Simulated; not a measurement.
Reactions of `[GeH3][Al]1[CH2][SiH2]1`.

Computed with an electronic-structure code on PBE0-D4/def2-TZVP structures; ΔE is electronic, products minus reactants. CCSD(T)/CBS adds triple-zeta CCSD(T) − MP2 to the extrapolated MP2 energy (def2 sets, frozen cores). This one scheme is used for every species. DFT in def2-TZVPP. For Ge outer-core shells are correlated without core-valence functions, which leaves a few kJ/mol of doubt a bond. Scalar relativity is left out up to krypton. Each species was taken in one conformer, which may not be the lowest.

```
                                                                                         reaction  CCSD(T)/CBS(def2) (kcal/mol)
                                 `[GeH3][Al]1[CH2][SiH2]1` + H₂S → `[SH][Al]1[CH2][SiH2]1` + GeH₄                         -18.7
                         `[GeH3][Al]1[CH2][SiH2]1` + `CBS` → `CB[S][GeH3]` + `[CH2]1[AlH][SiH2]1`                             ?
                                      `[GeH3][Al]1[CH2][SiH2]1` → `[CH2]1[AlH][SiH2]1` + `[GeH2]`                          50.4
           `[GeH3][Al]1[CH2][SiH2]1` + `C[SiH](F)S` → `[SH][Al]1[CH2][SiH2]1` + `C[SiH](F)[GeH3]`                          -4.5
                  `[GeH3][Al]1[CH2][SiH2]1` + `NB(O)F` → `OB(F)[NH][GeH3]` + `[CH2]1[AlH][SiH2]1`                             ?
`[GeH3][Al]1[CH2][SiH2]1` + `[CH3][Al]([F])[F]` → `[F][Al]1[CH2][SiH2]1` + `[CH3][Al]([F])[GeH3]`                           5.7
                                 `[GeH3][Al]1[CH2][SiH2]1` + HCl → `[Cl][Al]1[CH2][SiH2]1` + GeH₄                         -29.1
```

Problem. Fill in the missing values. (Best estimate.)

Solution. Computed: `[GeH3][Al]1[CH2][SiH2]1` + `CBS` → `CB[S][GeH3]` + `[CH2]1[AlH][SiH2]1`: -0.1 kcal/mol; `[GeH3][Al]1[CH2][SiH2]1` + `NB(O)F` → `OB(F)[NH][GeH3]` + `[CH2]1[AlH][SiH2]1`: +6.4 kcal/mol.

Largest T1 diagnostic: 0.014, for `[F][Al]1[CH2][SiH2]1`.

Wall-clock times of runs on species here (2 to 11 atoms): PBE0-D4/def2-TZVPP single point (17 runs), 0.2 to 4.5 s each; PBE0-D4/def2-TZVP relaxation (17 runs), 0.6 to 66 s each; CCSD(T)/def2-TZVPP single point (17 runs), 0.25 s to 3.5 min each; PBE0-D4/def2-TZVP vibrational analysis (14 runs), 1.5 s to 3 min each. They ran on 2 to 4 threads of various AMD EPYC, Arm Neoverse and Intel Xeon processors (where recorded). Some hosts were shared, and the program was a development build.
